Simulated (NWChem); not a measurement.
System: B$_{2}$H$_{6}$; SMILES of its parts B.B

Input file for NWChem:

```
start job
memory heap 200 mb stack 900 mb global 1100 mb
geometry units angstroms noautoz
  B      0.000000     0.884514     0.000000
  B      0.000000    -0.884514     0.000000
  H      0.000000     0.000000     0.975769
  H      1.040852     1.462766     0.000000
  H     -1.040852     1.462766     0.000000
  H      0.000000     0.000000    -0.975769
  H      1.040852    -1.462766     0.000000
  H     -1.040852    -1.462766     0.000000
end
basis spherical
  B library def2-svp
  H library def2-svp
end
dft
  xc b3lyp
  iterations 150
end
tddft
  cis
  nroots 6
  notriplet
end
task tddft energy
```

All runs use the structure optimised with B3LYP/6-31G* (spherical d).

Vertical excitations in the gas phase.

Problem. Predict the main results of this run. (B3LYP/def2-SVP, TDA.) Quantities: basis functions; lowest excitation, singlet (eV); oscillator strength of that lowest state; orbital gap (eV).

Solution. 
```
Item                                      Result
----------------------------------------  ------
number of basis functions                     58
lowest excitation, singlet (eV)             6.53
oscillator strength of that lowest state   0.000
orbital gap (eV)                            7.90
```
